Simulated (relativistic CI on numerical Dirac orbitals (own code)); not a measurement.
# Level scheme of Fr²¹⁺

Calculated at this level of theory: Dirac-Coulomb-Breit CI, orbitals from a KLI potential per configuration, QED by a radiative potential, unscaled Slater integrals (own radial code, finite nucleus).

CI space (outside the closed core [Kr] 4d10): 4f14 5s2 5p4, 4f14 5s 5p5, 4f14 5s2 5p3 5d, 4f14 5p6, 4f14 5s 5p4 5d, 4f14 5s2 5p3 5f, 4f13 5s2 5p5, 4f14 5s 5p4 5f, 4f14 5s2 5p3 5g, 4f14 5s2 5p3 6s, 4f14 5p5 5d, 4f14 5s 5p3 5d2, 4f14 5s 5p4 5g, 4f14 5s2 5p2 5d 5f, 4f14 5s2 5p3 6p, 4f13 5s2 5p4 5d, 4f14 5p5 6s, 4f14 5s 5p4 6s, 4f14 5s2 5p3 6d, 4f14 5s 5p3 5d 6s, 4f14 5s2 5p2 5f 6s, 4f14 5s2 5p2 5d2, 4f14 5s2 5p 5d3, 4f14 5s 5p2 5d3, 4f14 5s2 5p 5d2 5f, 4f14 5s 5p2 5d2 5f, 4f14 5p4 5d2, 4f14 5p3 5d3, 4f14 5p3 5d2 5f, 4f13 5p5 5d2, 4f14 5s2 5p2 5d 6s, 4f14 5s2 5p 5d2 6s, 4f14 5s 5p2 5d2 6s, 4f14 5s2 5p 5d 5f 6s, 4f14 5s 5p2 5d 5f 6s, 4f14 5p5 5f, 4f13 5p6 5f, 4f14 5s2 5p2 6s2, 4f14 5s2 5p 5d 6s2, 4f14 5s 5p2 5d 6s2, 4f14 5s2 5p 5f 6s2, 4f14 5s 5p2 5f 6s2. Double excitations out of closed p, d and f shells are left out; levels of such configurations are missing from the list, as are those of other unlisted configurations, and high levels can miss mixing partners. These lack a partner that the ground configuration has and come out too high: 4f13 5s2 5p4 5d, 4f14 5s2 5p3 5g, 4f14 5s 5p4 5g, 4f14 5s2 5p3 6p, 4f14 5s2 5p3 6d.

The lowest level is 4f14 5s2 5p4 3P_2, with 70 % of that term; Hund's rules for 4f14 5s2 5p4 give 3P with J = 2, in agreement.

```csv
No.,Configuration,Term,J,E (cm⁻¹),%,Next component (%),Landé g
1,4f14 5s2 5p4,3P,2,0,70,29 1D,1.350
2,4f14 5s2 5p4,1S,0,40817,61,38 3P,
3,4f14 5s2 5p4,3P,1,346905,99,1 4f14 5s 5p4 5d 3P,1.500
4,4f14 5s2 5p4,1D,2,367495,69,29 3P,1.147
5,5p3(2D°) 5d,3F°,2,686588,30,29 3D°,1.065
6,5p3(4S°) 5d,5D°,1,696260,27,26 3P°,1.163
7,5p3(2P°) 5d,3P°,0,699194,57,31 5D°,
8,5p3(2P°) 5d,3F°,3,702598,28,21 3D°,1.142
9,4f14 5s2 5p4,3P,0,731534,60,38 1S,
10,4f14 5s 5p5,3P°,2,745163,31,25 4f14 5s2 5p3 5d 3P°,1.331
11,5p3(2P°) 5d,3F°,4,756178,47,30 5D°,1.274
12,5p3(2P°) 5d,3D°,3,818201,33,20 1F°,1.166
13,5p3(2D°) 5d,3P°,1,823304,31,24 3D°,1.153
14,4f14 5s 5p5,3P°,2,836007,58,17 4f14 5s2 5p3 5d 3D°,1.407
15,4f14 5s 5p5,1P°,1,881102,32,31 3P°,1.067
16,5p3(4S°) 5d,5D°,0,1013801,47,28 1S°,
17,5p3(2D°) 5d,3D°,1,1014480,47,37 5D°,0.976
18,5p3(2D°) 5d,3F°,2,1015720,44,28 5D°,1.038
19,5p3(2D°) 5d,3F°,3,1031203,37,26 3G°,1.107
20,5p3(2D°) 5d,3G°,4,1051827,52,29 1G°,1.069
21,5p3(2P°) 5d,3F°,2,1075966,60,26 1D°,0.849
22,5p3(2D°) 5d,3D°,3,1076709,59,28 5D°,1.341
23,5p3(4S°) 5d,5D°,4,1080040,50,19 3G°,1.294
24,5p3(2D°) 5d,1S°,0,1088162,37,32 3P°,
25,5p3(4S°) 5d,3D°,1,1091743,36,29 1P°,0.955
26,5p3(2D°) 5d,3F°,4,1105258,67,30 1G°,1.175
27,5p3(2D°) 5d,3G°,5,1112182,99,1 4f14 5s 5p3 5d2 3G°,1.199
28,5p3(2D°) 5d,3P°,2,1115634,42,18 1D°,1.288
29,5p3(4S°) 5d,3D°,3,1116288,51,20 3F°,1.175
30,5p3(2D°) 5d,3S°,1,1117706,42,32 3P°,1.591
```

Energies count from the lowest computed level; ° marks odd parity. Percentages are summed over parent terms; the parents shown are those of the largest component, closed shells are left out there.

The mean weight of the leading LS term, summed over parents, in these 30 levels is 50 %, and that of the leading jj configuration (from the same eigenvectors) 89 %, so jj coupling describes them better and the LS labels are nominal.

At this charge energies of transitions that change n are usually good to better than 1 %, and those within a shell (Δn = 0) to a few per cent.

LS names give the leading component of a level, which can be under half, so a name can repeat, a term be missing and a line seem to break the LS rules.

The run behind this took 19 s of wall time on one thread of Arm Neoverse V1. The host was shared, so the time is rough.
